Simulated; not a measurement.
Species: Mt. Configuration: [Rn] 5f14 6d7 7s1.5 6f0.5 (fractional occupations, a model configuration).

Method: Dirac Kohn-Sham, LDA (Slater exchange, Perdew-Wang correlation), spin-unpolarised, spherical densities, finite nucleus; open shells fill j = l - 1/2 first; Fermi nuclear charge, rms radius 6.02 fm (estimated from 0.836 A^(1/3) + 0.57 fm); computed with a radial shooting solver on a logarithmic mesh with Libxc functionals.

Energy parts (hartree):
part                        energy
total                  -43929.1273
kinetic                 60833.7544
electron-nucleus      -119937.9538
Hartree                 15818.7642
exchange-correlation     -643.6922

Orbitals (lengths in bohr, moments of r in powers of bohr; <r^-3> diverges for s and p1/2):
orbital	occ.	eigenvalue (hartree)	<r^-3>	<r>	<1/r>	small-component weight
1s1/2	2	-6528.856	-	0.01035	173.4	1.92e-01
2s1/2	2	-1308.861	-	0.04248	46.01	4.70e-02
2p1/2	2	-1274.185	-	0.03321	46.49	4.76e-02
2p3/2	4	-932.9367	66650	0.04606	27.82	3.67e-02
3s1/2	2	-347.7803	-	0.1121	16.24	1.65e-02
3p1/2	2	-330.8237	-	0.1039	16.27	1.66e-02
3p3/2	4	-248.8579	17870	0.1268	11.29	1.33e-02
3d3/2	4	-222.0334	3233	0.1082	11.20	1.32e-02
3d5/2	6	-207.5288	2204	0.1145	10.41	1.25e-02
4s1/2	2	-97.58372	-	0.2408	6.930	6.37e-03
4p1/2	2	-89.35066	-	0.2364	6.853	6.30e-03
4p3/2	4	-66.25723	5162	0.2788	5.153	5.03e-03
4d3/2	4	-53.33628	909.5	0.2705	4.988	4.81e-03
4d5/2	6	-49.49655	598.1	0.2819	4.708	4.54e-03
4f5/2	6	-32.49294	161.2	0.2616	4.491	4.20e-03
4f7/2	8	-31.37630	146.8	0.2669	4.387	4.08e-03
5s1/2	2	-24.51619	-	0.4791	3.196	2.37e-03
5p1/2	2	-20.89130	-	0.4880	3.094	2.27e-03
5p3/2	4	-14.40446	1440	0.5731	2.431	1.76e-03
5d3/2	4	-9.10495	226.3	0.6108	2.223	1.52e-03
5d5/2	6	-8.17313	145.4	0.6373	2.107	1.41e-03
5f5/2	6	-2.02706	27.16	0.7685	1.700	9.69e-04
5f7/2	8	-1.84612	24.17	0.7882	1.654	9.27e-04
6s1/2	2	-4.20702	-	1.003	1.387	6.60e-04
6p1/2	2	-2.96595	-	1.081	1.271	5.67e-04
6p3/2	4	-1.73345	252.9	1.330	0.9841	3.77e-04
6d3/2	4	-0.39580	21.38	1.868	0.6958	1.89e-04
6d5/2	3	-0.31289	12.34	2.032	0.6377	1.59e-04
6f5/2	0.5	-0.01055	0.00008124	27.12	0.03953	3.46e-07
6f7/2	0	-0.01055	0.00008125	27.12	0.03953	3.46e-07
7s1/2	1.5	-0.41902	-	2.632	0.4842	9.07e-05

The highest occupied level is 6f5/2 at -0.287 eV. The electron density at the nucleus is 2.662e+07 e/bohr^3. The density falls to 0.001 e/bohr^3 at r = 4.36 bohr. Summed over all electrons, <r^2> = 466.7 bohr^2, which gives a Langevin (diamagnetic) susceptibility term of -370 x 10^-6 cm^3/mol.

Timing: the run behind this took 0.28 s (wall time) on one thread (processor not recorded).
